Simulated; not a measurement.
CH9GeNSi (`[CH3][GeH2][SiH2]N`) at its PBE0-D4/def2-TZVP geometry, where that method's forces vanish. Charge 0, multiplicity 1.

```xyz
13

C    -0.0338    0.5752   -1.9832
Ge    1.1332   -0.1061   -0.5580
Si   -0.1475   -0.8899    1.3035
N    -1.1984    0.2779    2.0234
H    -0.6655    1.3782   -1.6005
H    -0.6748   -0.2228   -2.3602
H     0.5604    0.9654   -2.8101
H     2.0749    1.0355   -0.1094
H     2.0297   -1.2256   -1.1332
H    -1.0085   -2.0139    0.8416
H     0.7826   -1.3844    2.3553
H    -0.8029    1.0818    2.4849
H    -2.0496    0.5286    1.5459
```

Task: What forces (eV/Å) does ωB97M-V/def2-TZVPP give on these atoms in the Gaussian-basis code of the program? (Best estimate.)

Result: Computed: 
```
C1  -0.011  0.012 -0.033
Ge2  0.057 -0.026  0.064
Si3  0.085 -0.201 -0.017
N4  -0.008  0.054 -0.011
H5   0.039 -0.055 -0.035
H6   0.041  0.065  0.022
H7  -0.057 -0.028  0.061
H8  -0.064 -0.074 -0.032
H9  -0.066  0.078  0.042
H10  0.096  0.125  0.044
H11 -0.099  0.058 -0.121
H12 -0.027 -0.011 -0.007
H13  0.013  0.005  0.024
```

Wall-clock times of runs on this molecule (13 atoms): PBE0-D4/def2-TZVPP single point, 3.8 s; B97M-V/def2-TZVPP single point, 9 s; PBE0-D4/def2-TZVP relaxation, 37 s; PBE0-D4/def2-TZVP vibrational analysis, 3.4 min. They ran on 4 threads of Intel Xeon Platinum 8259CL. The hosts were shared, and the program was a development build.
